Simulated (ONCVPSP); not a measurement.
Scattering properties, ONCV potential for neptunium (Np)

neptunium, optimised norm-conserving Vanderbilt (ONCV), made with ONCVPSP 4.0.1 (PBE, scalar-relativistic). Core [Xe] 4f14 5d10, reference 5f4 6s2 6p6 6d1 7s2. Waves: 6s+7s: rc 2.00 bohr, ncon 4, nbas 8, qcut 4.9 1/bohr, 2 projectors; 6p: rc 3.00 bohr, ncon 4, nbas 7, qcut 5.2 1/bohr, 2 projectors, debl 1.6 Ha; 6d: rc 3.15 bohr, ncon 5, nbas 10, qcut 4 1/bohr, 3 projectors, debl 1.4 Ha; 5f: rc 1.95 bohr, ncon 4, nbas 8, qcut 7.2 1/bohr, 3 projectors, debl 3.8 Ha. Local part: polynomial inside 1.30 bohr (lpopt 5, dvloc0 0 Ha). Core correction: none.

The phase is arctan(r·R′/R) of the radial function R(r), unwrapped; energies in Ha, scanned from -3 to 5 Ha. A pole is an energy at which the radial function vanishes at the test radius. The pseudo phase is shifted by a multiple of π to meet the all-electron one at the reference energy, and phase errors are pseudo minus all-electron; the curves can meet again beyond the range given. Levels narrower than the energy grid can be missing from the lists of poles.

```json
{"channel": "s", "radius (bohr)": "2.03", "reference energy (Ha)": "-0.16", "poles, all-electron": "-1.25", "poles, pseudo": "-1.25", "unbroken range about the reference energy with phases within 0.05 rad": "the whole range", "phase error 1 Ha above the reference energy (rad)": "-0.000"}
{"channel": "p", "radius (bohr)": "3.04", "reference energy (Ha)": "-0.88", "poles, all-electron": "-0.78, 2.03", "poles, pseudo": "-0.78, 2.04", "unbroken range about the reference energy with phases within 0.05 rad": "below 3.8", "phase error 1 Ha above the reference energy (rad)": "-0.004"}
{"channel": "d", "radius (bohr)": "3.20", "reference energy (Ha)": "-0.08", "poles, all-electron": "0.30, 2.86", "poles, pseudo": "0.30, 2.86", "unbroken range about the reference energy with phases within 0.05 rad": "below 4.4", "phase error 1 Ha above the reference energy (rad)": "-0.000"}
{"channel": "f", "radius (bohr)": "1.97", "reference energy (Ha)": "-0.16", "poles, all-electron": "0.25", "poles, pseudo": "0.25", "unbroken range about the reference energy with phases within 0.05 rad": "the whole range", "phase error 1 Ha above the reference energy (rad)": "-0.000"}
```

Note: ghosts flagged at negative energy: s at -109.0 eV; GHOST(+) flagged for p at 14.9 eV, d at 151.5 eV. A true bound ghost makes a file unfit for plane-wave use.

Phases in the p channel:

```csv
E (Ha),all-electron,pseudo
-2.98,1.400,1.400
-2.76,1.391,1.391
-2.54,1.379,1.379
-2.32,1.365,1.365
-2.10,1.347,1.347
-1.88,1.323,1.322
-1.66,1.287,1.287
-1.44,1.225,1.225
-1.22,1.070,1.070
-1.00,-0.253,-0.254
-0.78,-1.569,-1.569
-0.56,-1.750,-1.750
-0.34,-1.866,-1.867
-0.12,-2.011,-2.013
0.10,-2.284,-2.288
0.32,-2.953,-2.962
0.54,-3.858,-3.907
0.76,-4.274,-4.274
0.98,-4.452,-4.451
1.20,-4.547,-4.546
1.42,-4.609,-4.608
1.64,-4.653,-4.652
1.86,-4.689,-4.687
2.08,-4.720,-4.718
2.30,-4.749,-4.747
2.52,-4.780,-4.777
2.74,-4.816,-4.812
2.96,-4.862,-4.857
3.18,-4.930,-4.925
3.40,-5.056,-5.049
3.62,-5.380,-5.377
3.84,-6.459,-6.509
4.06,-7.304,-7.338
4.28,-7.548,-7.569
4.50,-7.651,-7.667
4.72,-7.709,-7.723
4.94,-7.746,-7.759
```

The phases are scanned on a grid, which can step over a narrow ghost, so a range of agreement may be shorter than given.

The ONCVPSP run behind this took 8.3 s (wall time) on one thread (processor not recorded).
